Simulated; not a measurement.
Task: Coulomb parameter of the 5f shell of the mendelevium ion Md+ in the model configuration [Rn] 5f11.5 6d1.5 7s1, as a second difference U = [E(n + 1) + E(n - 1) - 2 E(n)] / (1)^2 with all orbitals relaxed. "Bare": the charge of the atom changes with n. "Screened": the 6d shell takes up the change at fixed total charge, which measures U(5f,5f) + U(6d,6d) - 2 U(5f,6d). Calculated with a radial shooting solver on a logarithmic mesh with Libxc functionals: Dirac Kohn-Sham, PBE, spin-unpolarised, spherical densities, finite nucleus; open shells are shared between the two j in proportion to 2j + 1; Fermi nuclear charge, rms radius 5.89 fm (estimated from 0.836 A^(1/3) + 0.57 fm). Estimate both.

Result: U(bare) = 13.312 eV, U(screened by 6d) = 3.512 eV, against the Slater integral F0(5f,5f) = 23.716 eV with frozen orbitals.

Timing: 5 timed runs behind this needed 0.23 to 0.26 s of wall time each (median 0.24 s), on one thread (processor not recorded).
